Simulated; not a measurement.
Results of a calculation; reference values are marked as such.
Task: All-electron atom: Lr XCIII in [Ne] 3s1 (the NIST ground configuration). Code: a radial shooting solver on a logarithmic mesh with Libxc functionals. Model: non-relativistic Kohn-Sham, LB94 model potential, spin-polarised, spherical densities, point nucleus; open shells are filled with parallel spins first (spin-orbit coupling, left out, can overturn this in heavy ions); relativity is left out, which matters for an element this heavy. Some entries of the table are withheld. Estimate them.

orbital,occ.,eigenvalue (hartree),<r^2> (bohr^2),<r> (bohr)
1s up,1,(1),0.0002866,0.01465
1s down,1,(2),0.0002866,0.01465
2s down,1,-1169.211,0.004247,0.06030
2s up,1,-1169.123,0.004242,0.06026
2p down,3,-1150.240,0.003099,0.05072
2p up,3,-1150.221,0.003095,0.05070
3s down,0,(3),0.02181,0.1386
3s up,1,(4),0.02188,0.1388

Result: 
(1) 1s up eigenvalue (hartree): -5035.270
(2) 1s down eigenvalue (hartree): -5034.976
(3) 3s down eigenvalue (hartree): -504.4184
(4) 3s up eigenvalue (hartree): -503.6159

The calculation behind this took 0.07 s on one thread (processor not recorded).
